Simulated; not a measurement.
Values are calculated unless marked as measured or tabulated.
Species: Mn V. Configuration: [Ar] 3d3 (the NIST ground configuration).

Code: a radial shooting solver on a logarithmic mesh with Libxc functionals. Model: Dirac Kohn-Sham, RPBE, spin-unpolarised, spherical densities, point nucleus; open shells fill j = l - 1/2 first.

Energy parts (eV):
| part | energy |
|---|---|
| total | -31417.916 |
| kinetic | 31825.743 |
| electron-nucleus | -73834.252 |
| Hartree | 11965.603 |
| exchange-correlation | -1375.011 |

Orbitals (lengths in bohr, moments of r in powers of bohr):
| orbital | occ. | eigenvalue (eV) | <r^2> | <r> |
|---|---|---|---|---|
| 1s1/2 | 2 | -6488.064 | 0.004987 | 0.06089 |
| 2s1/2 | 2 | -803.9671 | 0.09205 | 0.2791 |
| 2p1/2 | 2 | -696.8541 | 0.07394 | 0.2450 |
| 2p3/2 | 4 | -686.4316 | 0.07559 | 0.2480 |
| 3s1/2 | 2 | -142.5300 | 0.7968 | 0.8328 |
| 3p1/2 | 2 | -111.5031 | 0.8756 | 0.8656 |
| 3p3/2 | 4 | -110.1456 | 0.8909 | 0.8732 |
| 3d3/2 | 3 | -60.7069 | 1.152 | 0.9679 |
| 3d5/2 | 0 | -60.5476 | 1.158 | 0.9705 |
| 4s1/2 | 0 | -42.4147 | 5.203 | 2.154 |
| 4p1/2 | 0 | -34.7805 | 6.349 | 2.375 |
| 4p3/2 | 0 | -34.5713 | 6.419 | 2.388 |

The highest occupied level is 3d3/2 at -60.707 eV. For comparison, the ionisation energy in NIST's Atomic Spectra Database is 72.4 eV (semi-empirical). In exact Kohn-Sham theory the highest level is minus the ionisation energy, but local and semilocal functionals leave it too shallow, through self-interaction and a potential that decays too fast; potentials with the right tail come closer. The density falls to 0.001 e/bohr^3 at r = 2.53 bohr.

Beside tabulated values, note that spin-unpolarised runs miss the spin-polarisation part of the exchange energy of open shells.

Timing: the run behind this took 0.13 s (wall time) on one thread (processor not recorded).
